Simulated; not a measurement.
The vanadium ion V4+, configuration [Ne] 3s2 3p5 3d1 4d1 (not the ground configuration). Calculated with a radial shooting solver on a logarithmic mesh with Libxc functionals: scalar-relativistic Kohn-Sham, r2SCAN, spin-polarised, spherical densities, finite nucleus; open shells are filled with parallel spins first; meta-GGA in the generalised Kohn-Sham scheme; Fermi nuclear charge, rms radius 3.6002 fm.

Normalised radial functions P(r) = r R(r), r in bohr:

```
   r/bohr * 3p up (the largest magnitude, 1.12, reaches the edge; | marks zero)
 0.003256                             *
 0.004858                             *
 0.007247                             *
  0.01073                             *
    0.016                             |*
  0.02387                             | *
  0.03561                             |  *
  0.05312                             |    *
  0.07925                             |        *
   0.1182                             |            *
    0.175                             |             *
    0.261                             |        *
   0.3894                        *    |
   0.5809        *                    |
   0.8667  *                          |
    1.293           *                 |
    1.929                       *     |
    2.854                            *|
    4.258                             *
    6.353                             *
    9.477                             *
```

3p up: eigenvalue -110.53 eV, 1 radial node at r = 0.347 bohr, <r> = 0.942 bohr, 90 % of the charge inside 1.42 bohr.

The calculation behind this needed 0.13 s of wall time on one thread (processor not recorded).
